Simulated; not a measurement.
Reactions of `NC#C[SeH]`.

Computed with an electronic-structure code on PBE0-D4/def2-TZVP structures; ΔE is electronic, products minus reactants. CBS: MP2 limit from def2 TZ/QZ plus the TZ coupled-cluster correction, frozen cores. This one scheme is used for every species. DFT in def2-TZVPP. For Se outer-core shells are correlated without core-valence functions, which leaves a few kJ/mol of doubt a bond. Scalar relativity is left out up to krypton. Each species was taken in one conformer, which may not be the lowest. Close contacts that the SMILES don't draw, and that count in the energies: Se···Al 2.74 Å in `[OH][Al]([F])[CH2][SeH]`.

```csv
reaction,CCSD(T)/CBS(def2) (kJ/mol)
`NC#C[SeH]` → `N#CC[SeH]`,-146
`NC#C[SeH]` + H₂O → `OC#C[SeH]` + NH₃,?
`NC#C[SeH]` + H₂ → `C#C[SeH]` + NH₃,-78
`NC#C[SeH]` + H₂Se → `[SeH][SeH]` + `C#CN`,-37
`NC#C[SeH]` + H–F → `NC#CF` + H₂Se,125
`NC#C[SeH]` + `OPO` → `OP(O)[SeH]` + `C#CN`,?
`NC#C[SeH]` → `C[Se]C#N`,-147
`NC#C[SeH]` + H₂ → `C#CN` + H₂Se,-57
`NC#C[SeH]` → `C1=NC[Se]1`,-74
`NC#C[SeH]` + `[OH][Al]([F])[CH2][SiH3]` → `[OH][Al]([F])[CH2][SeH]` + `NC#C[SiH3]`,?
```

Task: Fill in the missing values. (An estimate is asked.)

Result: The calculation gave: `NC#C[SeH]` + H₂O → `OC#C[SeH]` + NH₃: +45.9 kJ/mol; `NC#C[SeH]` + `OPO` → `OP(O)[SeH]` + `C#CN`: -66.6 kJ/mol; `NC#C[SeH]` + `[OH][Al]([F])[CH2][SiH3]` → `[OH][Al]([F])[CH2][SeH]` + `NC#C[SiH3]`: -31.6 kJ/mol.

Largest T1 diagnostic: 0.013, for `OPO`.

Wall times of runs on species here (2 to 11 atoms): PBE0-D4/def2-TZVPP single point (19 runs), 0.05 to 4.4 s each; PBE0-D4/def2-TZVP relaxation (19 runs), 0.15 to 93 s each; CCSD(T)/def2-TZVPP single point (19 runs), 0.1 s to 3.6 min each; PBE0-D4/def2-TZVP vibrational analysis (18 runs), 0.15 s to 2.6 min each. They ran on 2 to 4 threads of various AMD EPYC, Arm Neoverse and Intel Xeon processors (where recorded). Some hosts were shared, and the program was a development build.
